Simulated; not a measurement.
Reactions of CH$_{8}$BFSi$_{2}$, SMILES `F[SiH2]BC[SiH3]`.

Calculated with an electronic-structure code (gas phase, PBE0-D4/def2-TZVP geometries, no zero-point term in ΔE). CCSD(T)/CBS adds triple-zeta CCSD(T) − MP2 to the extrapolated MP2 energy (def2 sets, frozen cores). This one scheme is used for every species. Functionals use def2-TZVPP. For Ge outer-core shells are correlated without core-valence functions, which leaves a few kJ/mol of doubt a bond. Scalar relativity is left out up to krypton. One conformer a species, not always the lowest.

```csv
reaction,MP2/CBS(def2) (eV),PBE-D4 (eV),CCSD(T)/CBS(def2) (eV)
`F[SiH2]BC[SiH3]` + `SS` → `F[SiH2]SS` + `BC[SiH3]`,-1.00,-0.79,-0.88
`F[SiH2]BC[SiH3]` + `B[SiH2]O` → `B[SiH2]O[SiH2]F` + `BC[SiH3]`,-1.66,-1.31,-1.59
`F[SiH2]BC[SiH3]` + `BO` → `BOC[SiH3]` + `B[SiH2]F`,1.50,1.43,1.40
`F[SiH2]BC[SiH3]` + `N=C(N)S` → `N=C(S)N[SiH2]F` + `BC[SiH3]`,-1.04,-0.74,-0.95
`F[SiH2]BC[SiH3]` + `N[SiH](O)F` → `O[SiH](F)N[SiH2]F` + `BC[SiH3]`,-1.07,-0.80,-1.00
`F[SiH2]BC[SiH3]` + `[CH3][GeH2][F]` → `[CH3][GeH]([F])[SiH2]F` + `BC[SiH3]`,-0.22,-0.21,-0.20
`F[SiH2]BC[SiH3]` + `[AlH3]` → `[AlH2][CH2][SiH3]` + `B[SiH2]F`,0.11,0.19,0.11
`F[SiH2]BC[SiH3]` + `C#CO` → `C#CO[SiH2]F` + `BC[SiH3]`,-1.40,-1.05,-1.31
```

Largest T1 diagnostic: 0.014, for `BOC[SiH3]`.

Wall-clock times of runs on species here: PBE0-D4/def2-TZVP vibrational analysis (14 runs), 6 s to 4.3 min each. They ran on 2 to 4 threads of various AMD EPYC, Arm Neoverse and Intel Xeon processors (where recorded). Some shared hosts; development build.
